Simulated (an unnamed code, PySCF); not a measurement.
Gas-phase reaction (SMILES): CO[Si](Cl)(OC)OC [chloro(trimethoxy)silane] + O (H2O) → CO[Si](O)(OC)OC [hydroxy(trimethoxy)silane] + Cl (HCl); water cleaves one Si-Cl bond, a model of a ligand-exchange step.

Each molecule is optimised on its own at B3LYP-D3(BJ)/def2-TZVP (unnamed code), one conformer each, not searched for the lowest. Valence correlation only, unless marked. No spin-orbit coupling. No relativistic terms. Basis-set limits of correlation are two-point, X^-3; Hartree-Fock from the larger set. [CCSD(T)-MP2]/basis is that difference in the basis named. Thermal terms are rigid-rotor harmonic-oscillator values from B3LYP-D3(BJ) frequencies (unnamed code or PySCF) at 298.15 K and 1 atm. 1 Eh = 627.5095 kcal/mol.

```tsv
species	E, RI-MP2/CBS(aug-cc-pV(T+d)Z,aug-cc-pV(Q+d)Z)+[CCSD(T)-MP2]/aug-cc-pV(T+d)Z (unnamed code) (Eh)	E, r2SCAN-D4/def2-TZVPD (unnamed code + dftd4) (Eh)	H - E (Eh)
CO[Si](Cl)(OC)OC	-1094.12498	-1095.21538	0.14346
O (H2O)	-76.37791	-76.42298	0.02495
CO[Si](O)(OC)OC	-710.12530	-710.85272	0.15597
Cl (HCl)	-460.37874	-460.78611	0.01000
```

**Question.** Work out ΔE and ΔH at 298.15 K at the first level, then ΔH at the second.

**Answer.** 
1. ΔE = [(-710.12530) + (-460.37874)] - [(-1094.12498) + (-76.37791)] = -0.00115 Eh = -0.7 kcal/mol at RI-MP2/CBS(aug-cc-pV(T+d)Z,aug-cc-pV(Q+d)Z)+[CCSD(T)-MP2]/aug-cc-pV(T+d)Z.
2. The terms H - E add up to -0.00244 Eh, so ΔH = (-0.00115 + (-0.00244))×627.5095 = -2.3 kcal/mol.
3. At r2SCAN-D4/def2-TZVPD the same steps give ΔE = -0.3 and ΔH = -1.8 kcal/mol, a shift of +0.5 from the first level.
4. These values are not checked against measurement here, since the tables used lack a sound gas-phase enthalpy of formation for at least one species.
